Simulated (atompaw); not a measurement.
## Pseudopotential generation for Ag: PAW (atompaw), PBE, scalar-relativistic.

* Element: silver
* Generator: atompaw 4.2.0.5
* Type: PAW
* Functional: PBE
* Relativity: scalar-relativistic
* Frozen core: [Kr]
* Valence charge: 11
* Reference configuration: 4d10 5s0 5p1
* Partial waves: 5s (bound, empty): rc 3.00 bohr; 5s channel at 0.25 Ry: rc 3.00 bohr; 5p (bound): rc 3.00 bohr; 5p channel at 2.05 Ry: rc 3.00 bohr; 4d (bound): rc 1.40 bohr; 4d channel at 0.45 Ry: rc 3.00 bohr
* Local potential: troulliermartins scheme with l = 3 at 0 Ry, radius 2.75 bohr
* Core correction: smooth core density matched at 1.55 bohr
* Augmentation charge: besselshape compensation charge, radius 2.40 bohr; PAW radius 3.00 bohr; waves and projectors: custom polynom vanderbiltortho

All-electron outer shells of the reference configuration (PBE, scalar-relativistic, ld1.x):

```
shell  level (eV)  outermost node (bohr)  outermost maximum (bohr)
   4s      -97.07                   0.44                      0.82
   4p      -60.61                   0.44                      0.88
   4d       -9.43                   0.43                      1.04
   5s       -5.76                   1.11                      2.43
   5p       -1.69                   1.25                      3.58
```

(1) Is a potential produced?

Answers

(1) No. atompaw 4.2.0.5 stopped with "atompaw: The overlap operator has at least one negative eigenvalue!": the overlap operator built from these waves and projectors is not positive definite.

Run time: the atompaw run behind this lasted 4.5 s of wall time on one thread (processor not recorded).
